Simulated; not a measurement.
Geometry optimisation, UKS PBE-D4/def2-SVP.

input.yaml

```yaml
crystal:
  periodic: [false, false, false]
  atoms:
    - { symbol: Al, position_ang: [-0.020307, 0.004339, 0.440973] }
    - { symbol: H, position_ang: [-0.456834, 1.404427, 1.079937] }
    - { symbol: C, position_ang: [1.700437, 0.096314, -0.522311] }
    - { symbol: H, position_ang: [2.165919, -0.911865, -0.524636] }
    - { symbol: H, position_ang: [1.514434, 0.39161, -1.574063] }
    - { symbol: H, position_ang: [2.421861, 0.810762, -0.078705] }
    - { symbol: O, position_ang: [-1.301102, -0.7995, -0.414132] }
    - { symbol: H, position_ang: [-2.236826, -0.810634, -0.155668] }
    - { symbol: "N", position_ang: [0.14701, -0.411076, 2.286228] }
    - { symbol: H, position_ang: [-0.610135, -0.688832, 2.927235] }
    - { symbol: H, position_ang: [0.869545, 0.067654, 2.847842] }
magnetization:
  spin_polarized: true
  initial_magnetization: 1
basis:
  gaussian: { orbitals: def2-SVP }
hamiltonian:
  xc: pbe
  dispersion: d4
relax:
  f_tol: 0.03
  max_steps: 50
```

Launched with:

```bash
$ dft run input.yaml --threads 4 --pin off --max-ram 5120MiB --backend cpu --events-out ev --progress --plain --runs-dir out
```

Q: Where does it end, and by what steps?

A: The forces met the threshold. The force dipped under the threshold on the way, but the program's further checks kept it going. After 7 steps the energy has fallen by 0.078 eV; H4 moved furthest, 0.19 Å.

```json
{"step": "0", "energy less start (eV)": "0.0000", "largest force component (eV/Å)": "0.996", "accepted": "yes"}
{"step": "1", "energy less start (eV)": "-0.0567", "largest force component (eV/Å)": "0.433", "accepted": "yes"}
{"step": "2", "energy less start (eV)": "-0.0699", "largest force component (eV/Å)": "0.136", "accepted": "yes"}
{"step": "3", "energy less start (eV)": "-0.0362", "largest force component (eV/Å)": "0.477", "accepted": "no"}
{"step": "4", "energy less start (eV)": "-0.0760", "largest force component (eV/Å)": "0.094", "accepted": "yes"}
{"step": "5", "energy less start (eV)": "-0.0692", "largest force component (eV/Å)": "0.603", "accepted": "no"}
{"step": "6", "energy less start (eV)": "-0.0775", "largest force component (eV/Å)": "0.019", "accepted": "yes"}
{"step": "7", "energy less start (eV)": "-0.0779", "largest force component (eV/Å)": "0.010", "accepted": "yes"}
```

```xyz
11
Properties=species:S:1:pos:R:3
Al 0.002 -0.057 0.420
H -0.437 1.448 1.191
C 1.709 0.081 -0.544
H 2.132 -0.932 -0.713
H 1.557 0.548 -1.539
H 2.465 0.682 0.002
O -1.309 -0.812 -0.424
H -2.196 -0.972 -0.073
N 0.123 -0.388 2.277
H -0.694 -0.541 2.882
H 0.842 0.097 2.832
```

The run took 11 s on 4 threads of Arm Neoverse V2, with other jobs on the host, peak memory 0.18 GiB.
